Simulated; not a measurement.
Consider the ligand exchange at the Si–N bond: `[NH2][Al]([F])[NH][SiH3]` + `[CH3][AlH][TeH]` → `[CH3][AlH][Te][SiH3]` + `[NH2][Al]([NH2])[F]`.

Isolated molecules relaxed with PBE0-D4/def2-TZVP; ΔE leaves out vibrations. CCSD(T)/CBS is the MP2 limit (def2-TZVPP, def2-QZVPP) plus CCSD(T) − MP2 in def2-TZVPP, frozen cores. This one scheme is used for every species. Functionals use def2-TZVPP. B3LYP here is the variant with VWN-RPA as its local correlation; programs differ in this. Elements past krypton have def2 core potentials. For Te outer-core shells are correlated without core-valence functions, which leaves a few kJ/mol of doubt a bond. One conformer a species, not always the lowest.

```tsv
level	ΔE (kJ/mol)
B3LYP-D4	-4.6
ωB97M-V	-3.8
B2PLYP	-2.0
PBE0	-11.8
B3LYP	-0.6
CCSD(T)/def2-TZVPP	-1.5
MP2/def2-QZVPP	-11.9
CCSD/CBS(def2)	-5.9
```

Problem. What does CCSD(T)/CBS give? (Best estimate.)

Solution. The program gave: -8.0 kJ/mol. The listed levels differ from it by 3.4, 4.2, 6.0, -3.8, 7.4, 6.5, -3.9, 2.1 kJ/mol.

Largest T1 diagnostic among the species: 0.011.

The D4 term adds −4.0 kJ/mol with B3LYP and −2.2 kJ/mol with PBE0; it sums over pairs of atoms, weighted by their polarisabilities, and B3LYP, whose exchange is more repulsive, gets the larger term. In def2-TZVPP, CCSD(T) changes the Hartree–Fock value by −8.4 kJ/mol (the triples alone add −2.1 kJ/mol) and MP2 changes it by −15.4 kJ/mol.

CCSD(T)/CBS has its own doubt, a few kJ/mol and more with outer-core shells, so smaller differences from it don't rank the levels.

Wall times of runs on species here (8 to 11 atoms): PBE0-D4/def2-TZVPP single point (4 runs), 2.7 to 5.5 s each on 2 to 4 threads; wB97M-V/def2-TZVPP single point (4 runs), 9.5 to 18 s each on 2 to 4 threads; CCSD(T)/def2-QZVPP single point, 22 s on one NVIDIA H100 GPU, with 2 threads; PBE0-D4/def2-TZVP vibrational analysis (2 runs), 1.9 to 2.6 min each on 2 threads. They ran on Arm Neoverse V1 or Arm Neoverse V2 (where recorded). Some hosts and some GPUs were shared, and the program was a development build.
